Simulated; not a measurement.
Atom: Ni, charge 0, multiplicity 3.

Property: singlet-triplet gap (E(singlet) - E(triplet); the singlet is one closed-shell determinant, which may describe it poorly; each state is the SCF solution reached for its spin, which need not be the same 3d/4s configuration at every level or in every basis; for the singlet the Hartree-Fock reference is unstable and T1 is 0.032), in kcal/mol. Correlated levels leave the core frozen unless marked. Open shells are spin-unrestricted. Spin-orbit coupling is left out. The frozen core is the preceding noble-gas configuration, with the filled d and f shells of earlier blocks. No relativistic terms. 

```json
[
 {"level": "SVWN5/def2-TZVPD", "program": "unnamed code", "singlet-triplet gap (kcal/mol)": "15.4"},
 {"level": "PBE/def2-TZVPD", "program": "unnamed code", "singlet-triplet gap (kcal/mol)": "20.8"},
 {"level": "r2SCAN/def2-TZVPD", "program": "unnamed code", "singlet-triplet gap (kcal/mol)": "32.4"},
 {"level": "PBE0/def2-TZVPD", "program": "unnamed code", "singlet-triplet gap (kcal/mol)": "36.9"},
 {"level": "BHLYP/def2-TZVPD", "program": "unnamed code", "singlet-triplet gap (kcal/mol)": "55.9"},
 {"level": "CAM-B3LYP/def2-TZVPD", "program": "unnamed code", "singlet-triplet gap (kcal/mol)": "32.1"},
 {"level": "wB97X-V/def2-TZVPD", "program": "unnamed code", "singlet-triplet gap (kcal/mol)": "?"},
 {"level": "B2PLYP/def2-TZVPD", "program": "unnamed code", "singlet-triplet gap (kcal/mol)": "?"},
 {"level": "CCSD/def2-SVPD", "program": "unnamed code", "singlet-triplet gap (kcal/mol)": "64.4"},
 {"level": "CCSD/def2-TZVPPD", "program": "unnamed code", "singlet-triplet gap (kcal/mol)": "?"},
 {"level": "CCSD/def2-QZVPPD", "program": "unnamed code", "singlet-triplet gap (kcal/mol)": "48.7"}
]
```

Task: Fill in the missing entries.

Result: 
- wB97X-V/def2-TZVPD, singlet-triplet gap (kcal/mol): 28.5
- B2PLYP/def2-TZVPD, singlet-triplet gap (kcal/mol): 19.2
- CCSD/def2-TZVPPD, singlet-triplet gap (kcal/mol): 53.3

The program is a quantum-chemistry and plane-wave code.
